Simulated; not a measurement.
Reactions of C2H8Ge, SMILES `[CH3][GeH2][CH3]`.

Gas-phase electronic energies from the program, PBE0-D4/def2-TZVP geometries. CCSD(T)/CBS adds triple-zeta CCSD(T) − MP2 to the extrapolated MP2 energy (def2 sets, frozen cores). This one scheme is used for every species, atoms too. Open shells (•) are unrestricted, without spin–orbit coupling. Spin–orbit coupling would lower the free atoms: a little for Cl. Elements past krypton have def2 core potentials. Bonds to Ge, In are less sure, by a few kJ/mol each and by 10 to 20 or more in all where they break to atoms, as the def2 sets lack core-valence functions. Scalar relativity is left out up to krypton. Each species was taken in one conformer, which may not be the lowest.

```tsv
reaction	HF/CBS(def2) (eV)
`[CH3][GeH2][CH3]` + `O[SiH](S)Cl` → `CO[SiH](S)Cl` + `[CH3][GeH3]`	0.75
`[CH3][GeH2][CH3]` + `[CH3]`• → `[CH2][GeH2][CH3]`• + CH₄	-0.13
`[CH3][GeH2][CH3]` + `C[SiH2]O` → `C[SiH2][O][GeH2][CH3]` + CH₄	-0.82
`[CH3][GeH2][CH3]` + Cl• → `[CH3][GeH][CH3]`• + HCl	-0.29
`[CH3][GeH2][CH3]` + CH₃NH₂ → `C[NH][GeH2][CH3]` + CH₄	-0.22
`[CH3][GeH2][CH3]` + `FC1N[SiH2]1` → `CN1[SiH2]C1F` + `[CH3][GeH3]`	0.46
`[CH3][GeH2][CH3]` + `[OH]`• → `[CH2][GeH2][CH3]`• + H₂O	-0.22
`[CH3][GeH2][CH3]` + CH₃NH₂ → `[CH3][GeH2][CH2]N` + CH₄	0.12
`[CH3][GeH2][CH3]` + `[NH2][In]([OH])[SH]` → `C[O][In]([NH2])[SH]` + `[CH3][GeH3]`	0.82
`[CH3][GeH2][CH3]` + `F[C](F)F`• → `[CH3][GeH][CH3]`• + trifluoromethane	-0.80
```

(1) Give the CCSD(T)/CBS values in the same order. (Best estimate.)

Largest T1 diagnostic: 0.015, for `[NH2][In]([OH])[SH]`.

## Answers

(1) Computed: 0.92, -0.11, -0.66, -0.68, -0.21, 0.56, -0.71, 0.04, 0.96, -0.97 eV.

Wall-clock times of runs on species here (2 to 15 atoms): PBE0-D4/def2-TZVP relaxation (22 runs), 0.65 s to 4 min each on 2 to 4 threads, plus one NVIDIA H100 GPU for 2 of the runs; PBE0-D4/def2-TZVP vibrational analysis (19 runs), 0.8 s to 6.7 min each on 2 to 4 threads, plus one NVIDIA H100 GPU for one of the runs. They ran on various AMD EPYC and Arm Neoverse processors (where recorded). Some hosts and some GPUs were shared with other jobs. The program was a development build.
